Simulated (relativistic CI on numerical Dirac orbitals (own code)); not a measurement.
Bh19+: computed level list

These numbers are calculated, not measured: Dirac-Coulomb-Breit CI, separate exchange-only KLI orbitals for each configuration, a model potential for QED, unscaled Slater integrals (own radial code, finite nucleus).

Configuration list (outside the closed core [Kr] 4d10 4f14 5p6 5d10): 5s²5f⁸6s², 5s²5f¹⁰, 5s²5f⁹6s, 5s²5f⁷6s²7s, 5s²5f⁹7s, 5s²5f⁶6s²7s², 5s²5f⁸7s², 5s5f¹⁰6s. The list is cut by size and lacks configurations that can hold low levels.

```
No.  Configuration  Term   J   E (eV)   %  Landé g
 41      5s²5f⁸6s²    ⁵I   5  10.7751  25    1.053
 42      5s²5f⁸6s²    ⁵I   7  11.0397  31    1.165
 43      5s²5f⁸6s²    ⁵D   4  11.0615  21    1.123
 44      5s²5f⁸6s²    ⁵H   3  11.0976  46    0.777
 45      5s²5f⁸6s²    ⁵D   0  11.2681  43         
 46      5s²5f⁸6s²    ⁵K   6  11.3466  20    0.980
 47      5s²5f⁸6s²    ³O  11  11.4653  51    1.046
 48      5s²5f⁸6s²    ⁵D   3  11.4858  34    1.296
 49      5s²5f⁸6s²    ³O  12  11.4993  71    1.057
 50      5s²5f⁸6s²    ⁵D   1  11.5982  36    1.456
 51      5s²5f⁸6s²    ⁵I   6  11.6168  29    1.104
 52      5s²5f⁸6s²    ³M   8  11.6205  29    1.040
 53      5s²5f⁸6s²    ³F   3  11.6357  35    1.054
 54      5s²5f⁸6s²    ⁵K   9  11.6719  33    1.049
 55      5s²5f⁸6s²    ⁵G   2  11.8913  21    1.061
 56      5s²5f⁸6s²    ⁵I   5  11.9339  31    1.003
 57      5s²5f⁸6s²    ³K   7  11.9848  24    1.064
 58      5s²5f⁸6s²    ⁵D   3  12.1442  25    1.201
 59      5s²5f⁸6s²    ⁵G   4  12.2491  28    1.151
 60      5s²5f⁸6s²    ³D   1  12.2865  51    0.954
 61      5s²5f⁸6s²    ³M  10  12.5147  68    1.070
 62      5s²5f⁸6s²    ⁵F   2  12.5484  21    1.110
 63      5s²5f⁸6s²    ⁵H   4  12.6135  25    1.045
 64      5s²5f⁸6s²    ⁵K   7  12.6427  33    1.110
 65      5s²5f⁸6s²    ³P   1  12.6949  38    1.378
 66      5s²5f⁸6s²    ⁵K   6  12.8277  17    1.020
 67      5s²5f⁸6s²    ³F   2  12.8883  35    0.943
 68      5s²5f⁸6s²    ³H   4  12.9277  28    1.006
 69      5s²5f⁸6s²    ³H   5  12.9450  28    1.031
 70      5s²5f⁸6s²    ³K   8  13.0777  47    1.048
 71      5s²5f⁸6s²    ³G   3  13.1092  27    0.993
 72      5s²5f⁸6s²    ³P   1  13.2079  33    1.237
 73      5s²5f⁸6s²    ³H   5  13.2834  22    1.053
 74      5s²5f⁸6s²    ³M   9  13.3255  33    1.044
 75      5s²5f⁸6s²    ³K   7  13.5021  31    1.037
 76      5s²5f⁸6s²    ³I   7  13.6187  30    1.066
 77      5s²5f⁸6s²    ⁵G   6  13.6631  21    1.046
 78      5s²5f⁸6s²    ³I   6  13.8287  30    1.026
 79      5s²5f⁸6s²    ³G   4  13.8923  23    1.080
 80      5s²5f⁸6s²    ³K   8  13.9382  44    1.089
 81      5s²5f⁸6s²    ⁵H   5  13.9842  26    1.072
 82      5s²5f⁸6s²    ⁵G   3  13.9970  33    1.069
 83      5s²5f⁸6s²    ³H   4  14.2244  34    1.035
 84      5s²5f⁸6s²    ³F   2  14.2670  64    0.875
 85      5s²5f⁸6s²    ³I   7  14.4170  29    1.091
```

Energies count from the lowest computed level.

The mean weight of the leading LS term, summed over parents, in these 45 levels is 33 %, and that of the leading jj configuration (from the same eigenvectors) 70 %, so jj coupling describes them better and the LS labels are nominal.

At this charge energies of transitions that change n are usually good to better than 1 %, and those within a shell (Δn = 0) to a few per cent. Terms inside the open d or f shell come out 10 to 20 % too wide with unscaled integrals.

LS names give the leading component of a level, which can be under half, so a name can repeat, a term be missing and a line seem to break the LS rules.

Cost: the calculation behind this took 2.6 s of wall time on one thread (processor not recorded).
